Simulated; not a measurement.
```yaml
crystal:
  periodic: [false, false, false]
  atoms:
    - {symbol: Cd, position_ang: [-0.000622, -0.001542, 0.016207]}
    - {symbol: C, position_ang: [-0.005092, -0.019074, 2.111523]}
    - {symbol: H, position_ang: [-0.850192, 0.566320, 2.503598]}
    - {symbol: H, position_ang: [0.925987, 0.414644, 2.505978]}
    - {symbol: H, position_ang: [-0.093435, -1.047684, 2.491982]}
    - {symbol: C, position_ang: [0.004390, 0.016909, -2.036677]}
    - {symbol: C, position_ang: [0.007921, 0.029643, -3.258290]}
    - {symbol: H, position_ang: [0.011023, 0.040784, -4.334321]}
basis:
  gaussian: {orbitals: def2-mTZVPP, final_grid: {core_spheres: 8, valence_spheres: 7, degree: 23}, point_charges: [{charge: 0.50, position_ang: [5.203, -0.772, 0.903]}]}
hamiltonian: {xc: {name: BHLYP}, dispersion: d3bj}
output: {forces: true}
```

```sh
$ dft run in.yaml --threads 4 --pin off --events-out ev --progress --plain --max-ram 3916MiB
```

It prints (some lines left out):

```
Functional definition: BHLYP
1106 factors; integrals over basis functions are off by at most 4.4e-4 eV
mean field evaluation 1: about -7728.3872 eV, gradient 5.4e1 eV
mean field evaluation 2: about -7729.2551 eV, gradient 5.0e1 eV
mean field evaluation 4: about -7735.3599 eV, gradient 2.8e0 eV
mean field evaluation 8: about -7735.5643 eV, gradient 2.8e-1 eV
mean field evaluation 16: about -7735.5645 eV, gradient 2.2e-5 eV
mean field -7735.56448995 eV, -284.2767516518 hartree, gradient 2.2e-5 eV, S^2 0.000000; 0 other end points of the search recorded, 0 dependent functions left out
reference -7735.56466189 eV, -284.2767579703 hartree; 21, 21 occupied and 89, 89 virtual orbitals, 1106 factors
Total energy: -7735.78050843 eV, -284.2846901845 hartree
Atom 0 at    -0.000622    -0.001542     0.016207 Å, force    -0.181374     0.027623    -0.051334 eV/Å
Atom 1 at    -0.005092    -0.019074     2.111523 Å, force     0.090459    -0.048964     0.799175 eV/Å
Atom 2 at    -0.850192     0.566320     2.503598 Å, force     0.452555    -0.299013    -0.219286 eV/Å
Atom 3 at     0.925987     0.414644     2.505978 Å, force    -0.491004    -0.197407    -0.139246 eV/Å
Atom 4 at    -0.093435    -1.047684     2.491982 Å, force     0.033548     0.531003    -0.181015 eV/Å
Atom 5 at     0.004390     0.016909    -2.036677 Å, force     0.078163     0.014351    -2.356796 eV/Å
Atom 6 at     0.007921     0.029643    -3.258290 Å, force     0.030573    -0.020630     1.447303 eV/Å
Atom 7 at     0.011023     0.040784    -4.334321 Å, force    -0.027024    -0.003973     0.707731 eV/Å
Dipole moment:    -0.087466     0.010271     0.155507 e Å
```

It took 1.2 s on 4 threads of AMD EPYC 7B13 on a shared host.

In the def2 sets Cd takes a core potential; there is no spin–orbit coupling.
